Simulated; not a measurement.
All-electron atom: Lr32+ in [Xe] 4f14 5d3.

Calculated with a radial shooting solver on a logarithmic mesh with Libxc functionals: scalar-relativistic Kohn-Sham, r2SCAN, spin-polarised, spherical densities, finite nucleus; open shells are filled with parallel spins first (spin-orbit coupling, left out, can overturn this in heavy ions); meta-GGA in the generalised Kohn-Sham scheme; Fermi nuclear charge, rms radius 5.95 fm (estimated from 0.836 A^(1/3) + 0.57 fm).

Energy parts (eV):
part                       energy
total                 -1008163.12
kinetic                1256282.91
electron-nucleus      -2545600.04
Hartree                 295887.84
exchange-correlation    -14733.84

Orbitals (lengths in bohr, moments of r in powers of bohr):
[
 {"orbital": "1s down", "occ.": "1", "eigenvalue (eV)": "-154886.4", "<r^2>": "0.0001869"},
 {"orbital": "1s up", "occ.": "1", "eigenvalue (eV)": "-154886.4", "<r^2>": "0.0001869"},
 {"orbital": "2s up", "occ.": "1", "eigenvalue (eV)": "-31134.81", "<r^2>": "0.002746"},
 {"orbital": "2s down", "occ.": "1", "eigenvalue (eV)": "-31133.05", "<r^2>": "0.002746"},
 {"orbital": "2p up", "occ.": "3", "eigenvalue (eV)": "-24860.79", "<r^2>": "0.002640"},
 {"orbital": "2p down", "occ.": "3", "eigenvalue (eV)": "-24859.23", "<r^2>": "0.002640"},
 {"orbital": "3s up", "occ.": "1", "eigenvalue (eV)": "-8863.287", "<r^2>": "0.01763"},
 {"orbital": "3s down", "occ.": "1", "eigenvalue (eV)": "-8862.886", "<r^2>": "0.01763"},
 {"orbital": "3p up", "occ.": "3", "eigenvalue (eV)": "-7158.797", "<r^2>": "0.01993"},
 {"orbital": "3p down", "occ.": "3", "eigenvalue (eV)": "-7158.296", "<r^2>": "0.01993"},
 {"orbital": "3d up", "occ.": "5", "eigenvalue (eV)": "-5933.690", "<r^2>": "0.01680"},
 {"orbital": "3d down", "occ.": "5", "eigenvalue (eV)": "-5932.524", "<r^2>": "0.01680"},
 {"orbital": "4s up", "occ.": "1", "eigenvalue (eV)": "-3086.952", "<r^2>": "0.07880"},
 {"orbital": "4s down", "occ.": "1", "eigenvalue (eV)": "-3085.579", "<r^2>": "0.07884"},
 {"orbital": "4p up", "occ.": "3", "eigenvalue (eV)": "-2527.130", "<r^2>": "0.09478"},
 {"orbital": "4p down", "occ.": "3", "eigenvalue (eV)": "-2526.069", "<r^2>": "0.09477"},
 {"orbital": "4d up", "occ.": "5", "eigenvalue (eV)": "-2055.080", "<r^2>": "0.1014"},
 {"orbital": "4d down", "occ.": "5", "eigenvalue (eV)": "-2053.643", "<r^2>": "0.1013"},
 {"orbital": "4f up", "occ.": "7", "eigenvalue (eV)": "-1592.028", "<r^2>": "0.09267"},
 {"orbital": "4f down", "occ.": "7", "eigenvalue (eV)": "-1590.419", "<r^2>": "0.09248"},
 {"orbital": "5s up", "occ.": "1", "eigenvalue (eV)": "-1382.496", "<r^2>": "0.2914"},
 {"orbital": "5s down", "occ.": "1", "eigenvalue (eV)": "-1376.141", "<r^2>": "0.2901"},
 {"orbital": "5p up", "occ.": "3", "eigenvalue (eV)": "-1183.048", "<r^2>": "0.3547"},
 {"orbital": "5p down", "occ.": "3", "eigenvalue (eV)": "-1175.401", "<r^2>": "0.3535"},
 {"orbital": "5d up", "occ.": "3", "eigenvalue (eV)": "-996.2406", "<r^2>": "0.4132"},
 {"orbital": "5d down", "occ.": "0", "eigenvalue (eV)": "-987.8630", "<r^2>": "0.4117"},
 {"orbital": "6s up", "occ.": "0", "eigenvalue (eV)": "-776.4873", "<r^2>": "0.8224"},
 {"orbital": "6s down", "occ.": "0", "eigenvalue (eV)": "-768.2388", "<r^2>": "0.8252"},
 {"orbital": "6p up", "occ.": "0", "eigenvalue (eV)": "-685.6599", "<r^2>": "0.9921"},
 {"orbital": "6p down", "occ.": "0", "eigenvalue (eV)": "-677.4160", "<r^2>": "1.002"}
]

The highest occupied level is 5d up at -996.24 eV. The spin density at the nucleus is -208.7 e/bohr^3 (1s -3.9, 2s -87.8, 3s 36.3, 4s 116.6, 5s -270.0). Summed over all electrons, <r^2> = 7.327 bohr^2, which gives a Langevin (diamagnetic) susceptibility term of -5.8 x 10^-6 cm^3/mol.

The calculation behind this needed 0.25 s on one thread (processor not recorded).
